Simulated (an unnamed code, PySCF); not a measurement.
**Dy(Cp)2H in two programs**

Dy(Cp)2H (singlet in the valence; each metal's 4f electrons, 9 of them, lie in its core potential, out of spins and levels), relaxed with PySCF 2.14.0, RKS TPSS, Dy lcecp-1-SVP with ECP55, C def2-SVP, H def2-SVP; non-relativistic Hamiltonian with scalar-relativistic core potentials where named; density fitting; no spin-orbit coupling:

```xyz
22

Dy    0.0000    0.0000   -0.2547
C     2.6443   -0.2928   -0.5503
C     2.4645    1.0205   -0.0314
C     1.9769    0.9102    1.3053
C     1.8566   -0.4763    1.6151
C     2.2642   -1.2184    0.4675
H     3.0150   -0.5430   -1.5461
H     2.6833    1.9509   -0.5633
H     1.7743    1.7396    1.9885
H     1.5392   -0.8946    2.5737
H     2.3176   -2.3089    0.3946
C    -2.6443    0.2928   -0.5503
C    -2.4645   -1.0205   -0.0314
C    -1.9769   -0.9102    1.3053
C    -1.8566    0.4763    1.6151
C    -2.2642    1.2184    0.4675
H    -3.0150    0.5430   -1.5461
H    -2.6833   -1.9509   -0.5633
H    -1.7743   -1.7396    1.9885
H    -1.5392    0.8946    2.5737
H    -2.3176    2.3089    0.3946
H     0.0000    0.0000   -2.2862
```

There the HOMO–LUMO gap is 3.24 eV. The 4f levels lie in the core potential and are missing.

The same geometry by the unnamed code (PBE, PAW with the 4f shell of lanthanides and the 5f shell of actinides in the valence, a periodic box with 9 Å of vacuum; gaps over both spins; site moments in spheres, but by Gaussian weights under spin-orbit coupling, so that the two can't be compared; unpaired electrons at the start: 5, along z under spin-orbit coupling; the open shells may stand above their lowest state):

```
spin-orbit coupling  U on f (eV)  gap (eV)  spin moment on Dy1 (μB)  orbital moment of its f shell (μB)  largest force component (eV/Å)
            without            0      0.46                     4.68                                   –                            0.20
            without            5      1.91                     4.84                                   –                            0.21
```

Q: What does the run with spin-orbit coupling and with U = 0 eV give?

A: gap (eV): 0.29, spin moment on Dy1 (μB): 4.57, orbital moment of its f shell (μB): 2.50, largest force component (eV/Å): 0.20. It took 3.2 min on 4 threads of Arm Neoverse V2 (shared host), peak memory 6.3 GiB.

Semilocal functionals tend to give orbital moments well under those of Hund's rules.

Without U the plane-wave gap ends on 4f levels, which the Gaussian run lacks; U moves filled and empty 4f levels apart, though the lowest empty ones can remain 4f.

The spin-orbit runs use fully relativistic datasets of their own, so changes of a few hundredths of an eV needn't come from the coupling.

No frequency check is given that shows the relaxed geometry to be a minimum. An lcecp potential fixes the number of 4f electrons, so in runs with it no electron can move into or out of that shell.
